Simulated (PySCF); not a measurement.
**Th⁴⁴⁺ (thorium, charge +44): UHF calculation**

Configuration: [Kr] 4d10, closed-shell 1S. Computed with PySCF 2.14 in an even-tempered Gaussian basis (18 s from 5.2 bohr⁻², ratio 2.5; 12 p from 6.7 bohr⁻², ratio 2.5; 9 d from 6.7 bohr⁻², ratio 2.5; 4 f from 34 bohr⁻², ratio 2.7; 3 g from 51 bohr⁻², ratio 2.7), with the non-relativistic Hamiltonian (point nucleus).

* Total energy: -23140.557244 hartree
* One-electron energy: -28226.9431 hartree
* Hartree (Coulomb) energy: 5423.7627 hartree
* Exchange energy: -337.3768 hartree
* Kinetic energy: 23146.58898 hartree
* ⟨S²⟩: 0.0000
* ⟨L²⟩: 0.000
* Sum of ⟨r⟩: 9.405 bohr
* Sum of ⟨r²⟩: 2.893 bohr²
* Density at the nucleus (Gaussians lack the cusp): 521000 bohr⁻³

```tsv
shell	electrons	mean orbital energy (hartree)	rms radius, mean of both spins (bohr)
1s	2	-3622.52537	0.0194
2s	2	-690.82762	0.0762
2p	6	-669.41239	0.0654
3s	2	-227.33204	0.185
3p	6	-217.11354	0.177
3d	10	-198.40593	0.154
4s	2	-101.87395	0.369
4p	6	-97.05375	0.368
4d	10	-88.35156	0.357
```

A non-relativistic calculation at this Z misses sizeable relativistic shifts. Spin-orbit coupling, which splits the p, d and f shells strongly at this Z, is absent.

Spin-orbit constants ζ (cm⁻¹) from the X2C one-electron operator on these orbitals (non-relativistic here): bare nucleus, nucleus screened by l(l+1)(2l+1)/3 electrons, and screened by the Breit-Pauli mean field of the electrons.

```json
{"shell": "2p", "bare": "10610000", "screened nucleus": "10370000", "mean field": "10250000"}
{"shell": "3p", "bare": "2333000", "screened nucleus": "2281000", "mean field": "2249000"}
{"shell": "3d", "bare": "533500", "screened nucleus": "474200", "mean field": "464900"}
{"shell": "4p", "bare": "712700", "screened nucleus": "696900", "mean field": "686700"}
{"shell": "4d", "bare": "153900", "screened nucleus": "136800", "mean field": "134000"}
```
